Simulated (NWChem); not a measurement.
Isomers of C$_{2}$H$_{3}$NO$_{2}$Si, each optimised at PBE0/def2-SVP with NWChem, gas phase unless a solvent is named. Flexible species stand in one conformer each, which need not be the lowest.  Relative energies count from the lowest isomer at each level and are electronic, without zero-point energy, on those geometries.

A: O=C1N=C[SiH2]O1
B: N1[Si@H](C=O)OC=1
C: O=C=N[SiH2]C=O
D: C1(C=N[SiH2]O1)=O

### Question
Which isomer is lowest, and do the levels agree? Levels: PBE0/def2-SVP; B3LYP/def2-SVP; Hartree-Fock/def2-SVP; r2SCAN/def2-SVP; PW6B95/def2-SVP; CAM-B3LYP/def2-SVP.

### Answer
All put D lowest.
```json
[
 {"quantity": "relative energy, PBE0/def2-SVP (kcal/mol)", "A": "12.1", "B": "40.2", "C": "15.5", "D": "0.0"},
 {"quantity": "relative energy, B3LYP/def2-SVP (kcal/mol)", "A": "12.7", "B": "40.2", "C": "11.7", "D": "0.0"},
 {"quantity": "relative energy, Hartree-Fock/def2-SVP (kcal/mol)", "A": "13.8", "B": "43.2", "C": "11.9", "D": "0.0"},
 {"quantity": "relative energy, r2SCAN/def2-SVP (kcal/mol)", "A": "12.4", "B": "41.5", "C": "14.4", "D": "0.0"},
 {"quantity": "relative energy, PW6B95/def2-SVP (kcal/mol)", "A": "12.8", "B": "39.7", "C": "14.6", "D": "0.0"},
 {"quantity": "relative energy, CAM-B3LYP/def2-SVP (kcal/mol)", "A": "13.1", "B": "41.8", "C": "15.8", "D": "0.0"}
]
```
